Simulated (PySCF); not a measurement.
Gas-phase reaction: 4 H2SiO + C4H10 (isobutane) = Si(OH)3OCH3 + 3 H2CSiH2

Method: PySCF energies (xtb for GFN2) plus ideal-gas RRHO corrections (1 bar). † marks an energy on the PBE0/def2-TZVP geometry and frequencies; other levels use their own. All species are closed-shell singlets. B3LYP is the form with VWN-RPA correlation. No R ln 2 is added for the mirror-image form of Si(OH)3OCH3. H2SiO, Si(OH)3OCH3, H2CSiH2: computed as isolated molecules; such fragments, hydroxides, amides, oligomers or adducts are transient or little studied in the gas. The harmonic model lacks anharmonicity and excited electronic states, which grow with temperature; levels with a mode under 35 cm⁻¹ are left out. Internal rotation in C4H10 (isobutane), Si(OH)3OCH3 is treated as a harmonic vibration of one conformer, which makes the entropy rough.

ΔH° and ΔS° at 298 K: B3LYP/def2-TZVP† -160 kJ, -120 J/K; BLYP/def2-TZVP† -113 kJ, -120 J/K; GFN2-xTB 675 kJ, -105 J/K; HF/def2-TZVP† -225 kJ, -120 J/K.

**Question.** With the heat capacities included, give log10 K (1 bar) at 500, 600, 1800, 2000, 2500 K from B3LYP/def2-TZVP†, BLYP/def2-TZVP†, GFN2-xTB, HF/def2-TZVP†.

**Answer.** 
| T (K) | B3LYP/def2-TZVP† | BLYP/def2-TZVP† | GFN2-xTB | HF/def2-TZVP† |
|---|---|---|---|---|
| 500 | 10.7 | 5.8 | -75.6 | 17.5 |
| 600 | 8.1 | 4.0 | -63.7 | 13.8 |
| 1800 | 0.1 | -1.2 | -22.8 | 2.0 |
| 2000 | -0.2 | -1.4 | -20.7 | 1.5 |
| 2500 | -0.8 | -1.8 | -16.9 | 0.5 |
